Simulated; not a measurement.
Computed with an electronic-structure code on PBE0-D4/def2-TZVP structures; ΔE is electronic, products minus reactants. CCSD(T)/CBS adds triple-zeta CCSD(T) − MP2 to the extrapolated MP2 energy (def2 sets, frozen cores). This one scheme is used for every species. Elements past krypton have def2 core potentials. For Se, Te outer-core shells are correlated without core-valence functions, which leaves a few kJ/mol of doubt a bond. Scalar relativity is left out up to krypton. One conformer a species, not always the lowest.

Consider the substitution at a C–Si bond: `N[SiH2]C=[Se]` + H₂Te → `[Se]=C[TeH]` + `N[SiH3]`.

`N[SiH2]C=[Se]`:

```xyz
9

N    -0.184   -1.266    0.753
Si    0.693   -0.138   -0.170
C    -0.402    1.361   -0.424
Se   -2.090    1.442    0.050
H     0.099   -2.222    0.881
H    -1.180   -1.130    0.845
H     1.941    0.313    0.507
H     1.099   -0.599   -1.533
H     0.025    2.239   -0.909
```

H₂Te:

Cartesian coordinates in Å:
```
Te -0.208 0.749 -0.010
H 0.858 -0.154 0.879
H -0.650 -0.595 -0.869
```

`[Se]=C[TeH]`:

```xyz
5

Se    0.818   -1.745    1.254
C     0.425   -0.331    0.290
Te   -1.462    0.153   -0.381
H     1.192    0.382   -0.007
H    -0.973    1.541   -1.156
```

`N[SiH3]`:

Cartesian coordinates in Å:
```
N -0.945 0.458 0.188
Si 0.524 -0.375 -0.140
H -1.268 1.167 -0.449
H -1.178 0.700 1.138
H 0.478 -0.842 -1.549
H 1.778 0.422 0.023
H 0.611 -1.531 0.789
```

| species | MP2/def2-TZVPP energy (Eh) |
| --- | --- |
| `N[SiH2]C=[Se]` | -2784.81812 |
| H₂Te | -268.63117 |
| `[Se]=C[TeH]` | -2706.74306 |
| `N[SiH3]` | -346.70257 |

Task: Work out ΔE.

Result: ΔE = (-2706.74306) + (-346.70257) − (-2784.81812) − (-268.63117) = 0.00366 Eh = +2.3 kcal/mol. CCSD(T)/CBS gives +4.1 kcal/mol.

Largest T1 diagnostic among the species: 0.015.

From PBE to PBE0 (25 % exact exchange), in def2-TZVPP and without D4, ΔE moves by +2.2 kcal/mol. In def2-TZVPP, CCSD(T) changes the Hartree–Fock value by −2.1 kcal/mol (the triples alone add −1.0 kcal/mol) and MP2 changes it by −4.5 kcal/mol.

Wall-clock times of runs on species here (3 to 9 atoms): PBE0-D4/def2-TZVPP single point (4 runs), 0.25 to 3 s each; PBE0-D4/def2-TZVP relaxation (4 runs), 1.4 to 29 s each; PBE0-D4/def2-TZVP vibrational analysis (3 runs), 1.5 to 64 s each; CCSD(T)/def2-TZVPP single point (4 runs), 0.75 s to 2 min each. They ran on 2 to 4 threads of Arm Neoverse V1 or Arm Neoverse V2 (where recorded). Some hosts were shared, so the times are rough. The program was a development build.
